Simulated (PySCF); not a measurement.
Species: C7H6S.
Structure used (GFN2-xTB), in Å, numbered top down from 1:
```
atom  x, y, z in Å
C1    -3.4618   -0.0844    0.1413
C2    -2.0204   -0.0138    0.1342
C3    -0.8170    0.0335    0.1084
C4     0.5793    0.1040    0.1036
C5     1.4502   -0.4681   -0.7832
C6     2.7987   -0.1888   -0.4848
C7     2.9430    0.5894    0.6187
S8     1.4333    1.0047    1.3290
H9    -3.7859   -1.1240    0.1914
H10   -3.8634    0.3649   -0.7673
H11   -3.8550    0.4512    1.0050
H12    1.1270   -1.0670   -1.6161
H13    3.6244   -0.5533   -1.0700
H14    3.8468    0.9512    1.0677
```

A PySCF run (density fitting, gas phase, GFN2-xTB geometry) gave HOMO -5.28 eV, LUMO -1.67 eV, dipole 0.75 D and E = -668.292 Eh.

Question: Which of these levels was it?
A. wB97X-D/IGLO-II
B. OPBE/pcSseg-1
C. wB97X-D/def2-SVPD
D. PBE0/pcseg-1
E. PBE0/pcSseg-1

Answer: B. It is OPBE/pcSseg-1. All candidates on this geometry:

```
                                                                            level and settings                    kind  basis functions  SCF cycles     E (Eh)  HOMO (eV)  LUMO (eV)  dipole (D)
                                                               OPBE/pcSseg-1, start guess atom                     GGA              173          13  -668.2918      -5.28      -1.67        0.75
PBE0/pcseg-1, energy threshold 1e-11 Eh, damping 0.2 at the start, DIIS from the seventh cycle           global hybrid              146          18  -667.9378      -6.30      -0.98        0.71
                                                                                 PBE0/pcSseg-1           global hybrid              173          14  -667.9608      -6.28      -0.95        0.72
                                                                             wB97X-D/def2-SVPD  range-separated hybrid              215          14  -668.0655      -7.99       0.68        0.74
                                                                               wB97X-D/IGLO-II  range-separated hybrid              225          14  -668.4137      -7.92       0.81        0.63
```

The nearest other candidate, by the summed differences of HOMO and LUMO, is PBE0/pcseg-1: its HOMO differs by -1.02 eV and its LUMO by +0.69 eV. wB97X-D ran without the empirical dispersion term, which would shift the total energy alone. Cycle counts include a coarse-grid stage where the run had one.

Wall times with 14 atoms in the input: PBE0/pcSseg-1 NMR shielding, 22 s; PBE0/pcseg-1 indirect spin-spin coupling, 26 s; TDDFT wB97X-D/def2-SVPD, 32 s; OPBE/pcSseg-1 NMR shielding, 35 s; wB97X-D/IGLO-II indirect spin-spin coupling, 53 s. They ran on one thread of Intel Xeon Platinum 8488C (where recorded). This isn't a like-for-like benchmark. Some hosts were shared, so the times are rough.
